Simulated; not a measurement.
`C#C[SiH2][GeH3]` + `FC1CC1` → `F[C@H]1C[C@@H]1[GeH3]` + `C#C[SiH3]`  (formal exchange of groups at a Ge–Si bond)

Isolated molecules relaxed with PBE0-D4/def2-TZVP; ΔE leaves out vibrations. CCSD(T)/CBS is the MP2 limit (def2-TZVPP, def2-QZVPP) plus CCSD(T) − MP2 in def2-TZVPP, frozen cores. DFT in def2-TZVPP. B3LYP here is the variant with VWN-RPA as its local correlation; programs differ in this. For Ge outer-core shells are correlated without core-valence functions, which leaves a few kJ/mol of doubt a bond. Scalar relativity is left out up to krypton.

`C#C[SiH2][GeH3]`:

Cartesian coordinates in Å:
```
C 0.979 -2.233 1.238
C 0.976 -1.181 0.647
Si 0.903 0.408 -0.244
Ge -1.378 1.015 -0.547
H 0.988 -3.162 1.759
H 1.616 1.441 0.550
H 1.580 0.257 -1.557
H -2.111 -0.063 -1.360
H -2.073 1.167 0.815
H -1.479 2.352 -1.301
```

`FC1CC1`:

```xyz
9

F     0.287    1.890    0.087
C    -0.404    0.712    0.080
C     0.240   -0.464    0.710
C     0.103   -0.374   -0.792
H    -1.469    0.878    0.187
H     1.231   -0.310    1.118
H    -0.380   -1.163    1.259
H     1.005   -0.161   -1.351
H    -0.614   -1.009   -1.298
```

`F[C@H]1C[C@@H]1[GeH3]`:

Cartesian coordinates in Å:
```
F -0.218 -2.539 -0.275
C -0.514 -1.209 -0.351
C -0.952 -0.533 0.890
C 0.423 -0.258 0.305
Ge 0.854 1.447 -0.510
H -0.975 -0.966 -1.303
H -0.987 -1.144 1.783
H -1.722 0.227 0.825
H 1.236 -0.745 0.834
H 1.216 2.483 0.568
H -0.390 1.935 -1.276
H 2.031 1.303 -1.490
```

`C#C[SiH3]`:

Cartesian coordinates in Å:
```
C 1.599 0.606 -0.960
C 0.616 0.233 -0.370
Si -0.871 -0.330 0.523
H 2.468 0.936 -1.481
H -2.081 0.123 -0.205
H -0.863 -1.811 0.603
H -0.868 0.243 1.891
```

CCSD(T)/CBS gives +0.28 eV.

Task: Another level gave +0.37 eV. Which?
A. CCSD(T)/def2-TZVPP
B. PBE/def2-TZVPP
C. ωB97X-V/def2-TZVPP
D. B3LYP/def2-TZVPP

Result: D. B3LYP 0.37, CCSD(T)/def2-TZVPP 0.27, ωB97X-V 0.31, PBE 0.43 eV.

Largest T1 diagnostic among the species: 0.013.

CCSD(T)/CBS has its own doubt, a few kJ/mol and more with outer-core shells, so smaller differences from it don't rank the levels.

Wall times of runs on species here (7 to 12 atoms): PBE0-D4/def2-TZVPP single point (4 runs), 0.85 to 4.7 s each; wB97X-V/def2-TZVPP single point (4 runs), 2.5 to 12 s each; PBE0-D4/def2-TZVP relaxation (4 runs), 4.9 to 28 s each; MP2/def2-QZVPP single point (4 runs), 4.9 to 34 s each; PBE0-D4/def2-TZVP vibrational analysis (3 runs), 29 s to 2 min each; CCSD(T)/def2-TZVPP single point (4 runs), 6.5 s to 5.5 min each. They ran on 2 to 4 threads of Arm Neoverse N1 or Arm Neoverse V1 (where recorded). Some hosts were shared, so the times are rough. The program was a development build.
